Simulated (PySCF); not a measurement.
An unknown is described by computed data only.

Formula: C6H10OSi.

| Quantity | Value |
| --- | --- |
| Dipole | 1.52 D [CAM-B3LYP/def2-SVPD] |
| NMR, other nuclei | isotropic shieldings of nuclei other than C and H, by class: 267 (1 O), 337 (1 Si) ppm [GIAO PBE0/pcSseg-1] |
| 13C NMR | chemical shifts (computed TMS as zero) by class: 88.2 (1 C), 82.5 (1 C), 82.3 (1 C), 29.3 (1 C), 26.1 (1 C), 5.2 (1 C) ppm [GIAO PBE0/pcSseg-1] |
| Rotational structure | rotational constants A, B, C: 3.093, 1.039, 0.862 GHz [GFN2-xTB] |
| UV, first state | lowest singlet excitation: 5.82 eV (213 nm, f = 0.033) [TDDFT CAM-B3LYP/def2-SVPD] |
| Triplet | lowest triplet excitation (Tamm–Dancoff): 5.25 eV [TDA CAM-B3LYP/def2-SVPD] |

Electronic properties: PySCF, gas phase, density fitting. Levels stand in brackets. Isolated species at its GFN2-xTB geometry, gas phase. NMR values are class means; diastereotopic atoms form classes of their own.

Q: Propose a structure and show how it fits.

A: Numbering: `[CH3:1][C:2]#[C:3][C@@H:4]1[SiH2:5][O:6][C@@H:7]1[CH3:8]`. Its formula, C6H10OSi, gives 3 degrees of unsaturation: 1 ring and 2 π bonds in the structure found. 6 carbons fall into 6 classes; from least to most shielded: alkyne carbon [C2] (88.2 ppm), ring sp3 carbon bound to oxygen [C7] (82.5 ppm), alkyne carbon [C3] (82.3 ppm), ring sp3 carbon bound to silicon [C4] (29.3 ppm), methyl carbon [C8] (26.1 ppm), propargylic carbon [C1] (5.2 ppm). The other shieldings belong to: 267 ppm, silyl ether oxygen [O6]; 337 ppm, oxygen-bound silicon [Si5]. The optimised geometry has point group C1 and is an asymmetric top. Structure: `CC#C[C@@H]1[SiH2]O[C@@H]1C`. Computed isomers that give other values at the same levels: `C=CCO[SiH2]C#CC` (13C chemical shifts (computed TMS as zero) by class: 148.4 (1 C), 120.8 (1 C), 113.2 (1 C), 84.5 (1 C), 70.1 (1 C), 5.9 (1 C) ppm); `CCc1coc([SiH3])c1` (13C chemical shifts (computed TMS as zero) by class: 153.2 (1 C), 151.2 (1 C), 135.8 (1 C), 131.9 (1 C), 22.9 (1 C), 22.0 (1 C) ppm); `CC#C[C@H]1CO[SiH2]C1` (13C chemical shifts (computed TMS as zero) by class: 86.1 (1 C), 85.1 (1 C), 77.2 (1 C), 31.9 (1 C), 22.0 (1 C), 4.8 (1 C) ppm). The assignments are read from this structure; whether some other isomer fits the data as well wasn't checked. The mirror image fits equally.

Wall-clock times with 18 atoms in the input: TDDFT CAM-B3LYP/def2-SVPD, 34 s; PBE0/pcSseg-1 NMR shielding (4 runs), 21 to 52 s each. They ran on one thread of various AMD EPYC and Arm Neoverse processors. The times give a sense of scale, and aren't a controlled comparison. The hosts were shared with other jobs, which can slow a run.
